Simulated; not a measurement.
The numbers below are computed, except where a source is named.
How relativity changes the ionisation of the protactinium ion Pa26+ ([Kr] 4d10 4f14 5s2 5p3) to Pa27+ ([Kr] 4d10 4f14 5s2 5p2). Spin-unpolarised spherical Kohn-Sham, LDA (Slater exchange, Perdew-Wang correlation), point nucleus unless stated (finite: rms radius 5.6995 fm), a radial shooting solver on a logarithmic mesh with Libxc functionals. A level marked "c x" has the speed of light scaled by that factor and shares open shells by 2j + 1; other Dirac levels either fill j = l - 1/2 first or share by 2j + 1.

level                               E(Pa26+) (hartree)  E(Pa27+) (hartree)  IE (eV)   HOMO  <r> HOMO (bohr)
non-rel.                                   -24728.5120         -24700.5115   761.93     5p           0.7195
scalar-rel.                                -26915.9570         -26886.9149   790.28     5p           0.6913
scalar-rel., finite nucleus                -26900.6919         -26871.6485   790.31     5p           0.6913
Dirac, 2j+1 shares                         -27011.3872         -26982.1653   795.17  5p3/2           0.7061
Dirac, low j first                         -27013.7814         -26985.4216   771.71  5p3/2           0.7066
Dirac, 2j+1 shares, finite nucleus         -26995.8353         -26966.6129   795.18  5p3/2           0.7061
Dirac, c x 0.85                            -28347.9376         -28318.0785   812.51  5p3/2           0.7016
Dirac, c x 3                               -24931.0442         -24902.9276   765.09  5p3/2           0.7180

NIST Atomic Spectra Database: 790 eV (theoretical). The relativistic part of the total energy of Pa26+ is -2267 hartree (Dirac, 2j+1 shares, finite nucleus), 9.2 % of the non-relativistic value. Spin polarisation and multiplet splitting of open shells are left out at every level.

Beside tabulated values, note that relativity, absent from the non-relativistic runs, is large for the heavy elements, and spin-unpolarised runs miss the spin-polarisation part of the exchange energy of open shells, and scalar-relativistic runs lack spin-orbit coupling.

Time and hardware: 16 timed runs behind this took 0.14 to 0.22 s of wall time each (median 0.19 s), on one thread (processor not recorded).
